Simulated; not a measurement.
Input and output for C4H11Cl2InSi (`C[Si](C)(C)[CH2][In]([Cl])[Cl]`).

```yaml
crystal:
  periodic: [false, false, false]
  atoms:
    - {symbol: C, position_ang: [0.683495, 1.433585, -2.119515]}
    - {symbol: Si, position_ang: [0.079986, 0.149117, -0.576527]}
    - {symbol: C, position_ang: [1.688820, -1.074250, 0.002856]}
    - {symbol: C, position_ang: [-1.532451, -1.038078, -1.187180]}
    - {symbol: C, position_ang: [-0.519800, 1.296157, 1.089695]}
    - {symbol: In, position_ang: [-0.625476, -0.056834, 3.041894]}
    - {symbol: Cl, position_ang: [0.853838, 0.241045, 5.163785]}
    - {symbol: Cl, position_ang: [-2.172876, -2.146547, 3.261816]}
    - {symbol: H, position_ang: [1.631922, 2.126642, -1.774373]}
    - {symbol: H, position_ang: [1.025046, 0.796340, -3.108218]}
    - {symbol: H, position_ang: [-0.226952, 2.181386, -2.452109]}
    - {symbol: H, position_ang: [1.344098, -1.933062, 0.809494]}
    - {symbol: H, position_ang: [2.155158, -1.668705, -0.960993]}
    - {symbol: H, position_ang: [2.595495, -0.422645, 0.507018]}
    - {symbol: H, position_ang: [-2.478901, -0.347868, -1.544071]}
    - {symbol: H, position_ang: [-1.920920, -1.767652, -0.283164]}
    - {symbol: H, position_ang: [-1.214801, -1.750303, -2.131279]}
    - {symbol: H, position_ang: [0.265438, 2.200251, 1.342166]}
    - {symbol: H, position_ang: [-1.631098, 1.781410, 0.918706]}
basis:
  gaussian: {orbitals: def2-TZVPD}
hamiltonian: {xc: {name: PBE}, dispersion: d4}
scf: {lower_state_search: light}
output: {forces: true}
```

```sh
$ dft run in.yaml --threads 4 --pin off --events-out ev --progress --plain --max-ram 66560MiB --backend cuda --devices 0, --max-vram 37GiB
```

Shortened log:

```
Functional definition: PBE
2523 factors; their error is unknown
mean field evaluation 1: about -42379.4319 eV, gradient 1.1e2 eV
mean field evaluation 2: about -42282.1018 eV, gradient 1.8e2 eV
mean field evaluation 4: about -42405.0571 eV, gradient 2.5e1 eV
mean field evaluation 8: about -42406.8971 eV, gradient 5.7e-1 eV
mean field evaluation 16: about -42406.8421 eV, gradient 6.6e-3 eV
mean field -42406.84204824 eV, -1558.4227008828 hartree, gradient 1.4e-5 eV, S^2 0.000000; 0 other end points of the search recorded, 0 dependent functions left out
reference -42406.84213917 eV, -1558.4227042246 hartree; 52, 52 occupied and 386, 386 virtual orbitals, 2523 factors
Total energy: -42407.37617746 eV, -1558.4423297697 hartree
Atom 0 at     0.683495     1.433585    -2.119515 Å, force     0.225837     0.601340    -0.581628 eV/Å
Atom 1 at     0.079986     0.149117    -0.576527 Å, force     0.051502    -0.318346    -0.075189 eV/Å
Atom 2 at     1.688820    -1.074250     0.002856 Å, force     0.666320    -0.513677     0.209361 eV/Å
Atom 3 at    -1.532451    -1.038078    -1.187180 Å, force    -0.647512    -0.443355    -0.222003 eV/Å
Atom 4 at    -0.519800     1.296157     1.089695 Å, force    -0.133852     1.236921    -0.574566 eV/Å
Atom 5 at    -0.625476    -0.056834     3.041894 Å, force     0.039830    -0.284789     0.248737 eV/Å
Atom 6 at     0.853838     0.241045     5.163785 Å, force    -0.984607    -0.189542    -1.432687 eV/Å
Atom 7 at    -2.172876    -2.146547     3.261816 Å, force     1.029910     1.390354    -0.188394 eV/Å
Atom 8 at     1.631922     2.126642    -1.774373 Å, force    -2.200523    -1.635009    -0.746672 eV/Å
Atom 9 at     1.025046     0.796340    -3.108218 Å, force    -0.813833     1.393227     2.342241 eV/Å
Atom 10 at    -0.226952     2.181386    -2.452109 Å, force     2.077839    -1.759735     0.809307 eV/Å
Atom 11 at     1.344098    -1.933062     0.809494 Å, force     0.716844     2.005325    -1.835622 eV/Å
Atom 12 at     2.155158    -1.668705    -0.960993 Å, force    -1.128235     1.415412     2.179300 eV/Å
Atom 13 at     2.595495    -0.422645     0.507018 Å, force    -2.130019    -1.459538    -1.163787 eV/Å
Atom 14 at    -2.478901    -0.347868    -1.544071 Å, force     2.221795    -1.543183     0.834051 eV/Å
Atom 15 at    -1.920920    -1.767652    -0.283164 Å, force     0.952423     1.720209    -2.029196 eV/Å
Atom 16 at    -1.214801    -1.750303    -2.131279 Å, force    -0.661309     1.685010     2.186223 eV/Å
Atom 17 at     0.265438     2.200251     1.342166 Å, force    -1.778308    -2.121656    -0.466053 eV/Å
Atom 18 at    -1.631098     1.781410     0.918706 Å, force     2.495898    -1.178968     0.506577 eV/Å
Dipole moment:     0.091385     0.590439    -1.126252 e Å
```

Run time 7.5 s (4 threads of an AMD EPYC 7R13 on a shared host and a share of an NVIDIA H100 80 GB); peak host memory 1.1 GiB.
